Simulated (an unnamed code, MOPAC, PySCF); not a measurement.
SSi28H36 (central Si replaced), neutral singlet in the gas phase. 

Z-matrix (Å, degrees):
```
S
Si 1 2.1838
Si 1 2.1854 2 128.36
Si 3 2.3418 1 100.51 2 68.86
H 4 1.5104 3 113.25 1 178.89
Si 2 2.3426 1 100.07 3 68.92
H 6 1.5100 2 113.50 1 178.08
Si 2 2.3431 1 101.65 3 -59.11
H 8 1.5099 2 113.55 1 173.15
Si 3 2.3431 1 102.12 2 -58.60
H 10 1.5095 3 113.30 1 172.00
Si 10 2.3478 11 111.26 3 -108.48
H 12 1.5032 10 107.16 11 41.04
H 12 1.5105 13 107.48 10 118.81
Si 8 2.3500 9 111.03 2 -108.77
H 15 1.5031 8 107.28 9 41.39
H 15 1.5107 16 107.37 8 118.25
Si 4 2.3571 5 112.26 3 121.70
H 18 1.5023 4 110.77 5 -41.95
H 18 1.5112 19 106.85 4 -115.59
Si 6 2.3582 7 112.14 2 121.97
H 21 1.5022 6 110.77 7 -42.49
H 21 1.5112 22 106.77 6 -115.15
Si 10 2.3596 11 111.81 12 -123.36
H 24 1.5068 10 111.87 11 -60.94
H 24 1.5101 25 108.00 6 118.69
Si 8 2.3600 9 111.79 15 -122.66
H 27 1.5067 8 112.01 9 -61.81
H 27 1.5101 28 108.02 25 -154.84
Si 21 2.3717 22 114.12 23 -115.43
H 30 1.5231 21 102.61 22 55.69
Si 18 2.3718 19 114.21 20 -115.65
H 32 1.5233 18 102.58 19 56.20
H 19 2.0852 18 136.17 20 -170.32
Si 34 1.5027 19 118.68 18 -33.49
H 35 1.5117 34 106.88 19 -170.05
Si 35 2.3658 34 113.45 19 -51.82
H 37 1.5091 35 111.14 34 -25.52
Si 37 2.3510 38 114.67 35 120.90
H 39 1.5074 37 111.20 38 50.13
H 39 1.5077 40 109.37 37 126.15
Si 39 2.3504 40 111.84 41 124.79
H 42 1.5094 39 115.60 40 -54.38
Si 37 2.3622 38 110.75 35 -123.98
Si 42 2.3634 43 109.16 39 122.25
H 45 1.5029 42 108.96 43 32.64
H 45 1.5112 46 107.14 13 -118.36
Si 44 2.3651 37 110.29 38 -52.97
H 48 1.5096 44 113.48 37 38.24
Si 48 2.3508 49 115.64 44 126.99
H 50 1.5073 48 111.90 49 -54.54
H 50 1.5076 51 109.42 40 -148.43
Si 50 2.3506 51 111.35 52 -126.28
H 53 1.5095 50 114.72 51 49.96
Si 53 2.3623 54 110.35 31 -24.36
Si 48 2.3650 49 108.87 44 -111.07
H 56 1.5032 48 108.94 49 32.71
H 56 1.5118 57 107.07 16 -119.81
Si 53 2.3667 54 110.95 55 124.66
H 59 1.5028 53 113.48 54 -25.17
H 59 1.5118 60 106.86 22 -168.95
Si 59 2.3710 60 114.65 22 77.58
H 62 1.5168 59 105.78 60 56.88
Si 35 2.3711 34 114.62 19 76.51
H 64 1.5170 35 105.65 34 56.66
```
Charge 0, multiplicity 1.

All levels are single points at this geometry (PBE-D3(BJ)/def2-SVP); Pople sets use spherical d functions. Orbital energies aren't observables, and empty levels follow the basis.

PM7 in MOPAC gives dipole (D) = 1.33.

Q: Estimate the dipole (D) from each of these levels: B3LYP-D3(BJ)/def2-SVP in the unnamed code; CAM-B3LYP-D3(BJ)/def2-SVP in the unnamed code; PBE-D3(BJ)/def2-SVP in the unnamed code; HF/STO-3G in PySCF; PM6 in MOPAC.

A: 
| level | dipole (D) |
|---|---|
| B3LYP-D3(BJ)/def2-SVP in the unnamed code | 1.49 |
| CAM-B3LYP-D3(BJ)/def2-SVP in the unnamed code | 1.64 |
| PBE-D3(BJ)/def2-SVP in the unnamed code | 1.28 |
| HF/STO-3G in PySCF | 1.85 |
| PM6 in MOPAC | 1.18 |
